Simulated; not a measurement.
Np XLIII, 51 electrons, occupied as [Kr] 4d10 4f5. Method: scalar-relativistic Kohn-Sham, PBE, spin-unpolarised, spherical densities, point nucleus; computed with a radial shooting solver on a logarithmic mesh with Libxc functionals.

Radial electron density D(r) = 4 pi r^2 rho(r):

| r (bohr) | D(r) (e/bohr) |
|---|---|
| 0.0009808 | 23.04 |
| 0.001247 | 31.14 |
| 0.001585 | 41.52 |
| 0.002015 | 54.38 |
| 0.002562 | 69.67 |
| 0.003256 | 86.78 |
| 0.00414 | 104.4 |
| 0.005263 | 120.1 |
| 0.00669 | 131.1 |
| 0.008505 | 134.8 |
| 0.01081 | 130.5 |
| 0.01374 | 122.0 |
| 0.01747 | 118.0 |
| 0.02221 | 127.7 |
| 0.02846 | 153.2 |
| 0.03618 | 178.0 |
| 0.046 | 180.9 |
| 0.05848 | 159.7 |
| 0.07434 | 145.1 |
| 0.0945 | 160.3 |
| 0.1201 | 171.6 |
| 0.1527 | 136.1 |
| 0.1942 | 92.13 |
| 0.2468 | 93.07 |
| 0.3138 | 96.01 |
| 0.3989 | 58.13 |
| 0.5071 | 17.64 |
| 0.6446 | 2.425 |
| 0.8195 | 0.1299 |
| 1.042 | 0.002209 |

D(r) has 4 maxima, at r = 0.00837, 0.0418, 0.115, 0.287 bohr, and minima at 0.0171, 0.0743, 0.215 bohr, inside which lie 1.85, 10.93, 29.90 electrons.

The calculation behind this took 0.12 s of wall time on one thread (processor not recorded).
